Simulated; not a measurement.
Species: Lr47+. Configuration: [Kr] 4d10 4f10. Method: non-relativistic Kohn-Sham, PBEsol, spin-polarised, spherical densities, point nucleus; open shells are filled with parallel spins first (spin-orbit coupling, left out, can overturn this in heavy ions); relativity is left out, which matters for an element this heavy; computed with a radial shooting solver on a logarithmic mesh with Libxc functionals.

Radial electron density D(r) = 4 pi r^2 rho(r):

```
   r/bohr * D(r) (the largest magnitude, 195, reaches the edge; | marks zero)
0.0007179 |*
0.0009274 | *
 0.001208 |  *
  0.00156 |    *
 0.002015 |       *
 0.002603 |          *
 0.003362 |               *
 0.004378 |                     *
 0.005656 |                           *
 0.007306 |                                 *
 0.009437 |                                    *
  0.01219 |                                     *
  0.01587 |                                   *
   0.0205 |                                   *
  0.02649 |                                        *
  0.03421 |                                                 *
   0.0442 |                                                      *
  0.05755 |                                                   *
  0.07434 |                                               *
  0.09603 |                                                   *
    0.124 |                                                   *
   0.1602 |                                       *
    0.207 |                                 *
   0.2695 |                                   *
   0.3482 |                       *
   0.4497 |       *
   0.5809 |*
   0.7504 *
   0.9771 *
```

D(r) has 4 maxima, at r = 0.0111, 0.0453, 0.111, 0.257 bohr, and minima at 0.0185, 0.0743, 0.200 bohr, inside which lie 1.89, 11.51, 31.52 electrons.

Time and hardware: the calculation behind this took 0.12 s on one thread (processor not recorded).
